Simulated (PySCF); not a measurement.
**A ladder of Hamiltonians for Ds¹⁰⁰⁺ (darmstadtium, charge +100)**

Occupied: 1s1/2, 2s1/2, 2p1/2, 2p3/2. Hartree-Fock calculated with PySCF 2.14 in an uncontracted even-tempered set (15 s from 37 bohr⁻², ratio 2.7; 14 p from 45 bohr⁻², ratio 2.7), Gaussian nucleus throughout. NR is non-relativistic, sf-X2C the spin-free one-electron X2C Hamiltonian, X2C adds the bare one-electron spin-orbit term, X2C-SNSO screens it by Boettger's factors, DC is four-component Dirac-Coulomb, and the Gaunt and Breit terms are added at first order (total energies over the DC spinors, levels after relaxing the spinors in that mean field). QED terms are absent. Levels marked empty are virtual spinors of this ion.

| Hamiltonian | E (hartree) |
| --- | --- |
| NR | -23247.2823 |
| sf-X2C | -27853.1230 |
| X2C | -28109.2918 |
| X2C-SNSO | -28097.6746 |
| DC | -28129.3955 |
| DC+Gaunt | -28072.8239 |
| DC+Breit | -28077.2216 |

```csv
level (eV),NR,sf-X2C,X2C,X2C-SNSO,DC,DC+Gaunt,DC+Breit
1s1/2,-157502.2,-195165.2,-194953.0,-194962.7,-195370.4,-194434.2,-194489.2
2s1/2,-36957.4,-48430.6,-48375.4,-48377.9,-48458.9,-48336.4,-48347.1
2p1/2,-36378.4,-39729.5,-47715.4,-47486.9,-47592.8,-47382.5,-47397.5
2p3/2,-36378.4,-39729.5,-37431.4,-37468.6,-37507.9,-37400.8,-37417.0
3s1/2 (empty),-15735.8,-19416.1,-19405.7,-19406.2,-19425.9,-19392.4,-19396.8
3p1/2 (empty),-15552.0,-16958.8,-19158.4,-19098.0,-19126.6,-19072.5,-19078.3
3p3/2 (empty),-15552.0,-16958.8,-16292.1,-16303.0,-16311.8,-16283.2,-16289.1
```

Problem. How large are the two-electron picture-change error of X2C and the Breit correction in the total energy?

Solution. X2C-1e lies 20.1037 hartree above Dirac-Coulomb; Gaunt adds 56.5716 and the full Breit term 52.1739 hartree.

```
interval (eV)    X2C  X2C-SNSO     DC  DC+Gaunt  DC+Breit
2p3/2 − 2p1/2  10280     10020  10080      9982      9981
3p3/2 − 3p1/2   2866      2795   2815      2789      2789
```

Weight of the small component: 1s1/2 0.197, 2s1/2 0.0492, 2p1/2 0.0496, 2p3/2 0.0385, 3s1/2 0.0194, 3p1/2 0.0194, 3p3/2 0.0164.

Koopmans' value for the highest occupied level at DC+Breit: 37417.0 eV, against an ionisation energy of 37400 ± 500 eV (theoretical estimate listed by NIST; NIST Atomic Spectra Database, ionization energies); the former lacks relaxation, correlation, QED and recoil.

The whole ladder took 60 s of wall time on 1 thread of Neoverse-V2 (shared host), launched as `OMP_NUM_THREADS=1 python relrun3.py TASK.json OUT` (a driver that calls PySCF for each Hamiltonian).
